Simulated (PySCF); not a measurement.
# UHF on Pu⁵³⁺ (plutonium, charge +53)

Configuration: [Kr] 4d5, high-spin 6S determinant. All numbers are calculated (PySCF 2.14, the non-relativistic Hamiltonian (point nucleus), in an uncontracted even-tempered set (17 s from 7.2 bohr⁻², ratio 2.5; 11 p from 9.3 bohr⁻², ratio 2.5; 8 d from 9.3 bohr⁻², ratio 2.5; 4 f from 42 bohr⁻², ratio 2.7; 3 g from 62 bohr⁻², ratio 2.7)).

* Total energy: -24941.158204 hartree
* One-electron energy: -29624.9143 hartree
* Hartree (Coulomb) energy: 5019.4024 hartree
* Exchange energy: -335.6463 hartree
* Kinetic energy: 24950.88557 hartree
* ⟨S²⟩: 8.7501
* ⟨L²⟩: 0.000
* Sum of ⟨r⟩: 7.228 bohr
* Sum of ⟨r²⟩: 1.958 bohr²

```tsv
shell	electrons	mean orbital energy (hartree)	rms radius, mean of both spins (bohr)
1s α	1	-3987.46380	0.0186
1s β	1	-3987.43953	0.0186
2s α	1	-784.84806	0.0727
2s β	1	-784.21267	0.0727
2p α	3	-762.47864	0.0623
2p β	3	-761.84441	0.0623
3s α	1	-273.30228	0.175
3s β	1	-272.94764	0.175
3p α	3	-262.61373	0.167
3p β	3	-262.27685	0.167
3d α	5	-243.29304	0.145
3d β	5	-242.70140	0.145
4s α	1	-130.36219	0.347
4s β	1	-129.04512	0.347
4p α	3	-125.41328	0.343
4p β	3	-123.76745	0.343
4d α	5	-116.52509	0.327
```

A non-relativistic calculation at this Z misses sizeable relativistic shifts. Spin-orbit coupling, which splits the p, d and f shells strongly at this Z, is absent. Spin-orbit coupling is strong in this species (close to jj coupling), so the high-spin LS determinant is a model state, not a physical level.

Spin-orbit constants ζ (cm⁻¹) from the X2C one-electron operator on these orbitals (non-relativistic here): bare nucleus, nucleus screened by l(l+1)(2l+1)/3 electrons, and screened by the Breit-Pauli mean field of the electrons.

| shell | bare | screened nucleus | mean field |
| --- | --- | --- | --- |
| 2p | 12490000 | 12220000 | 12080000 |
| 3p | 2795000 | 2735000 | 2698000 |
| 3d | 653200 | 583700 | 573800 |
| 4p | 913200 | 893700 | 881700 |
| 4d | 203300 | 181600 | 178600 |
